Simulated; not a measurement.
Reactions of `[CH3][In]([OH])[Cl]`.

Computed with an electronic-structure code on PBE0-D4/def2-TZVP structures; ΔE is electronic, products minus reactants. CBS: MP2 limit from def2 TZ/QZ plus the TZ coupled-cluster correction, frozen cores. This one scheme is used for every species. DFT in def2-TZVPP. def2 core potentials past Kr. For As, Br, I, In, Te outer-core shells are correlated without core-valence functions, which leaves a few kJ/mol of doubt a bond. Scalar relativity is left out up to krypton. One conformer a species, not always the lowest.

| reaction | CCSD(T)/CBS(def2) (kcal/mol) |
| --- | --- |
| `[CH3][In]([OH])[Cl]` + `N[AsH2]` → `[CH3][In]([NH2])[Cl]` + `O[AsH2]` | 1.8 |
| `[CH3][In]([OH])[Cl]` + HI → `[CH3][In]([Cl])[I]` + H₂O | -30.0 |
| `[CH3][In]([OH])[Cl]` + H₂S → `[CH3][In]([SH])[Cl]` + H₂O | -16.2 |
| `[CH3][In]([OH])[Cl]` + `NC[TeH]` → `CNC[TeH]` + `[OH][InH][Cl]` | 12.9 |
| `[CH3][In]([OH])[Cl]` + `FC(F)(F)CBr` → `[CH3][In]([Cl])[Br]` + `OCC(F)(F)F` | -20.5 |
| `[CH3][In]([OH])[Cl]` + `C[Si]1(Cl)CC1` → `[OH][In]([Cl])[Cl]` + `C[Si]1(C)CC1` | ? |
| `[CH3][In]([OH])[Cl]` + `Cc1cccnc1` → `Cc1ccncc1C` + `[OH][InH][Cl]` | ? |

(1) Fill in the missing values. (Best estimate.)

Largest T1 diagnostic: 0.015, for `[OH][InH][Cl]`.

Results:

(1) The calculation gave: `[CH3][In]([OH])[Cl]` + `C[Si]1(Cl)CC1` → `[OH][In]([Cl])[Cl]` + `C[Si]1(C)CC1`: -3.3 kcal/mol; `[CH3][In]([OH])[Cl]` + `Cc1cccnc1` → `Cc1ccncc1C` + `[OH][InH][Cl]`: +3.4 kcal/mol.

Wall times of runs on species here: PBE0-D4/def2-TZVP vibrational analysis (18 runs), 0.8 s to 5.1 min each. They ran on 2 to 4 threads of various AMD EPYC, Arm Neoverse and Intel Xeon processors (where recorded), plus one NVIDIA H100 GPU for one of the runs. Some shared hosts and GPUs; development build.
